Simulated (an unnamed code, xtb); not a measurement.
Molecule: BaCl, net charge 0, doublet state. SMILES: [Cl][Ba]

Atoms: Ba1, Cl2. Bonds: Ba1-Cl2.

Optimised bond lengths (Å) and angles (degrees) at several levels: GFN2-xTB with xtb; PBE/def2-TZVP with the unnamed code; r2SCAN/def2-TZVP with the unnamed code; PBE0/def2-TZVP with the unnamed code; wB97X-V/def2-TZVP with the unnamed code; MP2/def2-TZVP with the unnamed code (nine orbitals frozen, so only the valence electrons are correlated, not the Ba semicore shells).

```csv
coordinate,GFN2-xTB,PBE/def2-TZVP,r2SCAN/def2-TZVP,PBE0/def2-TZVP,wB97X-V/def2-TZVP,MP2/def2-TZVP
Ba1-Cl2,2.514,2.675,2.690,2.674,2.695,2.762
```
